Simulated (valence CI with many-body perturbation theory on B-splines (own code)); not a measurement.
E1 line list for Cf84+

Level of theory: relativistic CI+MBPT: four valence electrons over a frozen Dirac-Fock core [Ne], radial functions for each j: 11 s, 11 p, 9 d, 7 f, 5 g, 2 h, 1 i, with the one-electron correlation potential Σ1 (screened to all orders), the two-electron term Σ2, the three-electron term Σ3, Breit, model QED; selected single and double excitations, second order for the rest (own B-spline code, finite nucleus).

The last digits are not significant, and no measured levels were compared; by estimate large intervals hold to a few tenths of a per cent, small ones and those within an open d or f shell to about a per cent.

Lines 101 to 150 of 280 in falling wavelength, among levels below 31834 × 10³ cm⁻¹, chosen from the strongest by gf and those to the six lowest levels. Wavelengths and rates use the calculated energies. Electric multipoles are in the length gauge, E1 and E2 with the static RPA response of the core. Weak lines are less certain than strong ones. Lines between different terms over intervals too small for the method are left out, as are lines whose strength nearly cancels. The highest levels of a list are the least certain.

Levels are named by their leading jj configuration (3d3/2^4 stands for four electrons in 3d with j = 3/2), which in mixed levels can hold well under half, so a name can repeat and another be missing. Letters in brackets count levels of one name in rising energy.

| λ vac (nm) | Upper | Lower | A (s⁻¹) | S (a.u.) |
| --- | --- | --- | --- | --- |
| 1.923 | (3s^2 3d3/2 3d5/2) J=1 | (3s^2 3p3/2 3d3/2) J=1 | 6.63e+11 | 6.98e-03 |
| 1.919 | (3s 3p1/2 3p3/2 3d5/2) J=2 [c] | (3s 3p1/2 3p3/2^2) J=2 [b] | 4.72e+11 | 8.23e-03 |
| 1.917 | (3s 3p1/2 3p3/2 3d5/2) J=1 [b] | (3s 3p1/2 3p3/2^2) J=0 | 8.18e+11 | 8.53e-03 |
| 1.915 | (3s 3p1/2 3p3/2 3d5/2) J=3 [d] | (3s 3p1/2 3p3/2^2) J=2 [b] | 1.49e+12 | 3.60e-02 |
| 1.907 | (3s^2 3p3/2 3d5/2) J=3 | (3s^2 3p3/2^2) J=2 | 2.44e+12 | 5.86e-02 |
| 1.900 | (3s^2 3d3/2 3d5/2) J=4 | (3s^2 3p3/2 3d3/2) J=3 | 1.36e+12 | 4.16e-02 |
| 1.896 | (3s 3p1/2 3p3/2 3d5/2) J=4 [c] | (3s 3p1/2 3p3/2^2) J=3 | 1.13e+12 | 3.43e-02 |
| 1.880 | (3s 3p1/2 3p3/2 3d5/2) J=3 [b] | (3s 3p1/2 3p3/2^2) J=2 [a] | 2.11e+11 | 4.84e-03 |
| 1.874 | (3s 3p1/2^2 3d5/2) J=2 | (3s 3p1/2^2 3p3/2) J=2 | 1.86e+11 | 3.02e-03 |
| 1.870 | (3s 3p1/2 3p3/2 3d5/2) J=1 [a] | (3s 3p1/2 3p3/2^2) J=2 [a] | 1.81e+11 | 1.76e-03 |
| 1.860 | (3s^2 3p3/2 3d5/2) J=1 | (3s^2 3p3/2^2) J=2 | 1.86e+11 | 1.77e-03 |
| 1.833 | (3s 3p1/2 3p3/2 3d5/2) J=3 [d] | (3s 3p1/2 3p3/2^2) J=3 | 1.15e+11 | 2.44e-03 |
| 1.826 | (3s 3p1/2 3p3/2 3d5/2) J=3 [c] | (3s 3p1/2 3p3/2^2) J=2 [a] | 2.61e+11 | 5.48e-03 |
| 1.088 | (3s^2 3p3/2^2) J=2 | (3s^2 3p1/2 3d3/2) J=2 | 3.14e+09 | 9.98e-06 |
| 1.079 | (3s^2 3p3/2^2) J=2 | (3s 3p1/2^2 3p3/2) J=1 | 2.86e+10 | 8.89e-05 |
| 1.053 | (3s^2 3p3/2^2) J=0 | (3s 3p1/2^2 3p3/2) J=1 | 2.59e+10 | 1.49e-05 |
| 1.050 | (3s^2 3p3/2^2) J=2 | (3s 3p1/2^2 3p3/2) J=2 | 9.91e+09 | 2.83e-05 |
| 0.7422 | (3s 3p1/2 3p3/2 3d3/2) J=2 [a] | (3s^2 3p1/2 3d3/2) J=2 | 5.36e+11 | 5.41e-04 |
| 0.7405 | (3s 3p1/2 3p3/2^2) J=2 [a] | (3s^2 3p1/2 3p3/2) J=2 | 1.19e+11 | 1.19e-04 |
| 0.7391 | (3s 3p1/2 3p3/2 3d5/2) J=2 [a] | (3s^2 3p1/2 3d5/2) J=2 | 3.41e+12 | 3.40e-03 |
| 0.7382 | (3s 3p1/2 3p3/2 3d3/2) J=2 [a] | (3s 3p1/2^2 3p3/2) J=1 | 7.06e+11 | 7.01e-04 |
| 0.7378 | (3s 3p1/2 3p3/2 3d3/2) J=1 [a] | (3s^2 3p1/2 3d3/2) J=2 | 3.33e+11 | 1.98e-04 |
| 0.7352 | (3s 3p1/2 3p3/2^2) J=2 [a] | (3s^2 3p1/2 3p3/2) J=1 | 6.54e+12 | 6.41e-03 |
| 0.7352 | (3s 3p1/2 3p3/2 3d3/2) J=0 | (3s 3p1/2^2 3p3/2) J=1 | 2.72e+11 | 5.34e-05 |
| 0.7343 | (3s 3p1/2 3p3/2 3d3/2) J=2 [c] | (3s^2 3p1/2 3d3/2) J=1 | 2.55e+12 | 2.49e-03 |
| 0.7342 | (3s 3p1/2 3p3/2 3d3/2) J=3 [a] | (3s^2 3p1/2 3d3/2) J=2 | 3.66e+11 | 5.00e-04 |
| 0.7339 | (3s 3p1/2 3p3/2 3d3/2) J=1 [a] | (3s 3p1/2^2 3p3/2) J=1 | 8.97e+07 | 5.25e-08 |
| 0.7285 | (3s 3p1/2 3d3/2^2) J=2 [a] | (3s 3p1/2^2 3d3/2) J=2 | 1.22e+12 | 1.17e-03 |
| 0.7285 | (3s 3p1/2 3p3/2 3d5/2) J=3 [b] | (3s^2 3p1/2 3d5/2) J=3 | 3.35e+12 | 4.47e-03 |
| 0.7281 | (3s 3p1/2 3p3/2^2) J=3 | (3s^2 3p1/2 3p3/2) J=2 | 4.57e+12 | 6.10e-03 |
| 0.7258 | (3s 3p1/2 3p3/2 3d5/2) J=4 [b] | (3s^2 3p1/2 3d5/2) J=3 | 2.10e+12 | 3.57e-03 |
| 0.7245 | (3s 3p1/2 3p3/2 3d3/2) J=2 [a] | (3s 3p1/2^2 3p3/2) J=2 | 5.03e+10 | 4.72e-05 |
| 0.7238 | (3p1/2^2 3p3/2^2) J=2 | (3s^2 3p1/2 3d3/2) J=2 | 6.16e+11 | 5.77e-04 |
| 0.7235 | (3s 3p1/2 3p3/2 3d5/2) J=2 [b] | (3s^2 3p1/2 3d5/2) J=3 | 4.27e+12 | 3.99e-03 |
| 0.7210 | (3s 3p1/2 3p3/2 3d3/2) J=2 [d] | (3s^2 3p1/2 3d3/2) J=1 | 1.58e+13 | 1.46e-02 |
| 0.7204 | (3s 3p1/2 3p3/2 3d3/2) J=1 [a] | (3s 3p1/2^2 3p3/2) J=2 | 5.12e+11 | 2.84e-04 |
| 0.7201 | (3s 3p1/2 3p3/2 3d5/2) J=3 [c] | (3s^2 3p1/2 3d5/2) J=3 | 1.30e+12 | 1.67e-03 |
| 0.7201 | (3p1/2^2 3p3/2^2) J=2 | (3s 3p1/2^2 3p3/2) J=1 | 8.37e+12 | 7.71e-03 |
| 0.7187 | (3s 3p1/2 3p3/2 3d5/2) J=4 [c] | (3s^2 3p1/2 3d5/2) J=3 | 1.09e+13 | 1.80e-02 |
| 0.7186 | (3s 3p1/2 3p3/2 3d5/2) J=3 [c] | (3s^2 3p1/2 3d5/2) J=2 | 1.80e+13 | 2.30e-02 |
| 0.7184 | (3s 3p1/2 3p3/2 3d3/2) J=1 [d] | (3s^2 3p1/2 3d3/2) J=1 | 5.58e+12 | 3.07e-03 |
| 0.7183 | (3s 3p1/2 3p3/2^2) J=0 | (3s^2 3p1/2 3p3/2) J=1 | 6.77e+12 | 1.24e-03 |
| 0.7169 | (3s 3p1/2 3p3/2 3d3/2) J=3 [a] | (3s 3p1/2^2 3p3/2) J=2 | 5.90e+11 | 7.51e-04 |
| 0.7164 | (3s^2 3d3/2^2) J=0 [a] | (3s^2 3p1/2 3d3/2) J=1 | 1.22e+13 | 2.22e-03 |
| 0.7160 | (3s 3p1/2 3p3/2 3d3/2) J=2 [b] | (3s^2 3p1/2 3d3/2) J=2 | 9.56e+12 | 8.66e-03 |
| 0.7160 | (3s 3p1/2 3p3/2^2) J=2 [b] | (3s^2 3p1/2 3p3/2) J=2 | 1.22e+13 | 1.11e-02 |
| 0.7156 | (3s 3p1/2 3p3/2 3d5/2) J=1 [b] | (3s^2 3p1/2 3d5/2) J=2 | 7.47e+12 | 4.06e-03 |
| 0.7148 | (3s 3p1/2 3d3/2^2) J=3 | (3s 3p1/2^2 3d3/2) J=2 | 1.66e+12 | 2.10e-03 |
| 0.7143 | (3s 3p1/2^2 3p3/2) J=1 | (3s^2 3p1/2^2) J=0 | 5.69e+12 | 3.07e-03 |
| 0.7141 | (3s 3p1/2 3p3/2^2) J=1 [a] | (3s^2 3p1/2 3p3/2) J=2 | 3.70e+09 | 1.99e-06 |

The run behind this took 3.1 min on one thread of Intel Xeon 6975P-C (Granite Rapids). The host was shared with other jobs, which can slow a run.
